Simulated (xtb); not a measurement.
xtb input:

```bash
xtb mol.xyz --gfn 2 --sp --chrg 0 --uhf 0
```
mol.xyz:
```
21

C     -1.31753073    -0.32771915     1.26374725
C     -0.71150270    -0.33924838    -0.14471000
C     -1.03861339     0.97669029    -0.85773641
C     -1.30574657    -1.50877475    -0.93769083
C      0.82475514    -0.53925964    -0.07753301
C      1.57711432     0.49650175     0.69767062
C      2.45644224     1.34435226     0.17897676
H     -1.06076117    -1.23848432     1.81041309
H     -0.96846053     0.52651881     1.84553415
H     -2.40660361    -0.26631635     1.21015942
H     -2.11943577     1.11597146    -0.93090316
H     -0.62075403     1.83110797    -0.32411697
H     -0.62963412     0.98410330    -1.87091331
H     -2.38948788    -1.40690296    -1.02739392
H     -1.09751038    -2.46259472    -0.44723040
H     -0.88830482    -1.55129795    -1.94633611
H      1.01272140    -1.52265989     0.36879521
H      1.21395547    -0.57662264    -1.09902698
H      1.37835108     0.54158503     1.76463200
H      2.97460036     2.07272475     0.78971196
H      2.69181408     1.33761323    -0.87967152
```

Q: Which total energy does the run end on?

A: -22.10403 Eh (GFN2-xTB).
